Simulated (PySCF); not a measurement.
**Exercise with solution: oscillator strength and radiative lifetime**

In(F)(Cl)2(SH2) (Cl2FH2InS), SMILES S.[Cl][In]([F])[Cl] (of its parts, which are bonded in the computed structure), neutral, multiplicity 1.

Geometry optimised at B3LYP-D3(BJ)/def2-SVP. The structure was generated by enumeration; whether it is a known compound was not checked. The def2 effective core potentials stand for the cores of In; spin–orbit coupling is left out.

TDA-M06-2X/def2-SVPD in PySCF puts the first singlet state with f over 0.02 at 5.73 eV (vertical), with the transition dipole (-0.282, 0.170, -0.217) in atomic units.

Task: Find the oscillator strength, the wavelength and the radiative lifetime that this transition would have in vacuum if emission retraced absorption.

Result: 
|μ|² = 0.1555 au, so |μ| = 1.00 D. ΔE = 5.73/27.211 = 0.2106 hartree. f = (2/3) ΔE |μ|² = 0.022 (the program prints 0.022).
λ = 1239.84/5.73 = 216 nm; ν = 46216 cm⁻¹.
Einstein's coefficient A = 0.6670 ν² f s⁻¹ (ν in cm⁻¹) = 3.1e7 s⁻¹, so τ = 1/A = 32 ns. This state is S1. The figure is the radiative limit of this one transition; relaxation, internal conversion, crossing to triplets and a medium change what is measured.
